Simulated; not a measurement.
Reactions of `[SH][In]([SH])[Cl]`.

Isolated molecules relaxed with PBE0-D4/def2-TZVP; ΔE leaves out vibrations. CCSD(T)/CBS adds triple-zeta CCSD(T) − MP2 to the extrapolated MP2 energy (def2 sets, frozen cores). This one scheme is used for every species, atoms too. Functionals use def2-TZVPP. B3LYP here is the variant with VWN-RPA as its local correlation; programs differ in this. Open shells (•) are unrestricted, without spin–orbit coupling. Spin–orbit coupling would lower the free atoms: a little for Cl, S; strongly for In. Elements past krypton have def2 core potentials. For Br, Ge, In outer-core shells are correlated without core-valence functions, so the limit isn't a true one: a few kJ/mol of doubt a bond, and 10 to 20 or more in all where bonds break to atoms. Scalar relativity is left out up to krypton. One conformer a species, not always the lowest.

| reaction | B3LYP-D4 (kJ/mol) | CCSD(T)/CBS(def2) (kJ/mol) |
| --- | --- | --- |
| `[SH][In]([SH])[Cl]` + HBr → `[SH][In]([SH])[Br]` + HCl | -18 | -21 |
| `[SH][In]([SH])[Cl]` + CH₄ → `[CH3][In]([SH])[Cl]` + H₂S | 102 | 99 |
| `[SH][In]([SH])[Cl]` + `[OH][Al]([F])[F]` → `[OH][In]([SH])[Cl]` + `[F][Al]([F])[SH]` | 87 | 84 |
| `[SH][In]([SH])[Cl]` → `[SH][In][Cl]`• + `[SH]`• | 278 | 314 |
| `[SH][In]([SH])[Cl]` + `CC(C)O[SiH3]` → `[SiH3][O][In]([SH])[Cl]` + `CC(C)S` | 32 | 19 |
| `[SH][In]([SH])[Cl]` + H₂O → `[OH][In]([SH])[Cl]` + H₂S | 63 | 65 |
| `[SH][In]([SH])[Cl]` → Cl• + 2 H• + In• + 2 S• | 1557 | 1609 |
| `[SH][In]([SH])[Cl]` + H₂S → `[SH][In]([SH])[SH]` + HCl | 28 | 26 |
| `[SH][In]([SH])[Cl]` + `C[Si]Br` → `[CH3][In]([SH])[Cl]` + `S[Si]Br` | -21 | -19 |
| `[SH][In]([SH])[Cl]` + `[SiH3][O][GeH]` → `[SiH3][O][In]([SH])[Cl]` + `[SH][GeH]` | 31 | 26 |

Largest T1 diagnostic: 0.018, for `[SH][In][Cl]`•.

Wall-clock times of runs on species here (2 to 15 atoms): PBE0-D4/def2-TZVPP single point (21 runs), 0.2 to 7 s each; PBE0-D4/def2-TZVP vibrational analysis (19 runs), 0.8 s to 4.1 min each. They ran on 2 to 4 threads of various AMD EPYC, Arm Neoverse and Intel Xeon processors (where recorded). Some hosts were shared with other jobs. The program was a development build.
